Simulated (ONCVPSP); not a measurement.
## Am (Z = 95) ONCV: all-electron and pseudo phase curves

Am, optimised norm-conserving Vanderbilt (ONCV), made with ONCVPSP 4.0.1 (PBE, scalar-relativistic). Core [Xe] 4f14, reference 5d10 5f7 6s2 6p6 7s0.5 (charge +1.5). Waves: 6s+7s: rc 2.40 bohr, ncon 4, nbas 8, qcut 3.9 1/bohr, 2 projectors; 6p: rc 2.35 bohr, ncon 4, nbas 7, qcut 4.6 1/bohr, 2 projectors, debl 3.8 Ha; 5d: rc 0.80 bohr, ncon 3, nbas 7, qcut 12.3 1/bohr, 1 projector; 5f: rc 1.65 bohr, ncon 4, nbas 8, qcut 12.3 1/bohr, 1 projector. Local part: polynomial inside 0.55 bohr (lpopt 3, dvloc0 0 Ha). Core correction: none.

The phase is arctan(r·R′/R) of the radial function R(r), unwrapped; energies in Ha, scanned from -6 to 5 Ha. A pole is an energy at which the radial function vanishes at the test radius. The pseudo phase is shifted by a multiple of π to meet the all-electron one at the reference energy, and phase errors are pseudo minus all-electron; the curves can meet again beyond the range given. Levels narrower than the energy grid can be missing from the lists of poles. Where the grid stepped over a known ghost or core level, its pole and its step of π were put in at the level’s energy.

```tsv
channel	radius (bohr)	reference energy (Ha)	poles, all-electron	poles, pseudo	unbroken range about the reference energy with phases within 0.05 rad	phase error 1 Ha above the reference energy (rad)
s	2.44	-0.44	-2.10, 2.45	-5.33, -2.10, 2.36	-5.3 to 3.5	-0.002
p	2.38	-1.20	-0.76, 4.22	-0.76, 4.32	the whole range	-0.002
d	0.81	-4.44	none	3.63	below 2.4	-0.001
f	1.67	-0.45	0.29	0.30	below 2.3	+0.003
```

Note: ghosts flagged at negative energy: s at -1034.9 eV, s at -145.1 eV, p at -722.1 eV; GHOST(+) flagged for p at 81.0 eV. A true bound ghost makes a file unfit for plane-wave use.

Phases in the d channel:

```json
{"E (Ha)": "-5.96", "all-electron": "-0.671", "pseudo": "-0.678"}
{"E (Ha)": "-5.68", "all-electron": "-0.742", "pseudo": "-0.746"}
{"E (Ha)": "-5.40", "all-electron": "-0.806", "pseudo": "-0.809"}
{"E (Ha)": "-5.12", "all-electron": "-0.865", "pseudo": "-0.866"}
{"E (Ha)": "-4.84", "all-electron": "-0.918", "pseudo": "-0.918"}
{"E (Ha)": "-4.56", "all-electron": "-0.966", "pseudo": "-0.966"}
{"E (Ha)": "-4.28", "all-electron": "-1.010", "pseudo": "-1.010"}
{"E (Ha)": "-4.00", "all-electron": "-1.050", "pseudo": "-1.050"}
{"E (Ha)": "-3.72", "all-electron": "-1.086", "pseudo": "-1.087"}
{"E (Ha)": "-3.44", "all-electron": "-1.119", "pseudo": "-1.121"}
{"E (Ha)": "-3.16", "all-electron": "-1.150", "pseudo": "-1.152"}
{"E (Ha)": "-2.88", "all-electron": "-1.177", "pseudo": "-1.181"}
{"E (Ha)": "-2.60", "all-electron": "-1.203", "pseudo": "-1.207"}
{"E (Ha)": "-2.32", "all-electron": "-1.226", "pseudo": "-1.232"}
{"E (Ha)": "-2.04", "all-electron": "-1.248", "pseudo": "-1.255"}
{"E (Ha)": "-1.76", "all-electron": "-1.268", "pseudo": "-1.277"}
{"E (Ha)": "-1.48", "all-electron": "-1.287", "pseudo": "-1.297"}
{"E (Ha)": "-1.20", "all-electron": "-1.305", "pseudo": "-1.317"}
{"E (Ha)": "-0.92", "all-electron": "-1.321", "pseudo": "-1.335"}
{"E (Ha)": "-0.64", "all-electron": "-1.336", "pseudo": "-1.352"}
{"E (Ha)": "-0.36", "all-electron": "-1.351", "pseudo": "-1.369"}
{"E (Ha)": "-0.08", "all-electron": "-1.364", "pseudo": "-1.384"}
{"E (Ha)": "0.20", "all-electron": "-1.377", "pseudo": "-1.399"}
{"E (Ha)": "0.48", "all-electron": "-1.389", "pseudo": "-1.414"}
{"E (Ha)": "0.76", "all-electron": "-1.401", "pseudo": "-1.428"}
{"E (Ha)": "1.04", "all-electron": "-1.411", "pseudo": "-1.442"}
{"E (Ha)": "1.32", "all-electron": "-1.422", "pseudo": "-1.456"}
{"E (Ha)": "1.60", "all-electron": "-1.431", "pseudo": "-1.469"}
{"E (Ha)": "1.88", "all-electron": "-1.441", "pseudo": "-1.483"}
{"E (Ha)": "2.16", "all-electron": "-1.450", "pseudo": "-1.496"}
{"E (Ha)": "2.44", "all-electron": "-1.458", "pseudo": "-1.509"}
{"E (Ha)": "2.72", "all-electron": "-1.467", "pseudo": "-1.523"}
{"E (Ha)": "3.00", "all-electron": "-1.474", "pseudo": "-1.537"}
{"E (Ha)": "3.28", "all-electron": "-1.482", "pseudo": "-1.552"}
{"E (Ha)": "3.56", "all-electron": "-1.489", "pseudo": "-1.567"}
{"E (Ha)": "3.84", "all-electron": "-1.496", "pseudo": "-1.583"}
{"E (Ha)": "4.12", "all-electron": "-1.503", "pseudo": "-1.600"}
{"E (Ha)": "4.40", "all-electron": "-1.510", "pseudo": "-1.619"}
{"E (Ha)": "4.68", "all-electron": "-1.516", "pseudo": "-1.640"}
{"E (Ha)": "4.96", "all-electron": "-1.523", "pseudo": "-1.664"}
```

The phases are scanned on a grid, which can step over a narrow ghost, so a range of agreement may be shorter than given.

The ONCVPSP run behind this took 6.1 s of wall time on one thread (processor not recorded).
